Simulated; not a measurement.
Consider the ligand exchange at the Al–O bond: `C[O][Al]([OH])[SiH3]` + NH₃ → `[NH2][Al]([OH])[SiH3]` + CH₃OH.

Calculated with an electronic-structure code (gas phase, PBE0-D4/def2-TZVP geometries, no zero-point term in ΔE). CCSD(T)/CBS is the MP2 limit (def2-TZVPP, def2-QZVPP) plus CCSD(T) − MP2 in def2-TZVPP, frozen cores. This one scheme is used for every species. Functionals use def2-TZVPP. B3LYP here is the variant with VWN-RPA as its local correlation; programs differ in this. Each species was taken in one conformer, which may not be the lowest.

(1) Is it downhill or uphill in electronic energy at CCSD(T)/CBS, and by how much? (Best estimate.)

(2) What do these levels give: r2SCAN-D4, CAM-B3LYP-D4, ωB97M-V, B3LYP, r2SCAN0, LC-ωPBE, RPA@PBE/def2-TZVPP, MP2/def2-SVP, CCSD/def2-SVP, CCSD(T)/def2-TZVPP, HF/CBS(def2), CCSD/CBS(def2)? (An estimate is asked.)

Largest T1 diagnostic among the species: 0.013.

Answers

(1) Computed: Uphill: ΔE = +45.3 kJ/mol.

(2) The program gave: r2SCAN-D4 45.8, CAM-B3LYP-D4 48.5, ωB97M-V 45.7, B3LYP 46.0, r2SCAN0 44.8, LC-ωPBE 42.7, RPA@PBE/def2-TZVPP 46.6, MP2/def2-SVP 52.0, CCSD/def2-SVP 51.3, CCSD(T)/def2-TZVPP 46.8, HF/CBS(def2) 47.9, CCSD/CBS(def2) 45.2 kJ/mol.

At CCSD(T), def2-SVP lies +6.3 kJ/mol from the extrapolated value and def2-TZVPP +1.4 kJ/mol. Leaving LDA and LC-ωPBE aside and taking each functional with its dispersion term where it has one, the values, not all of them listed here, spread over 6.3 kJ/mol, from revPBE-D4 to BHLYP-D4.

Wall times of runs on species here (4 to 12 atoms): revPBE-D4/def2-TZVPP single point (4 runs), 0.56 to 2.9 s each; PBE-D4/def2-TZVPP single point (4 runs), 1.1 to 3.8 s each; wB97M-V/def2-TZVPP single point (4 runs), 1.9 to 17 s each; CCSD(T)/def2-TZVPP single point (4 runs), 1.6 s to 3.7 min each. They ran on 2 to 4 threads of AMD EPYC 7R13 or Arm Neoverse V1 (where recorded). Some hosts were shared, so the times are rough. The program was a development build.
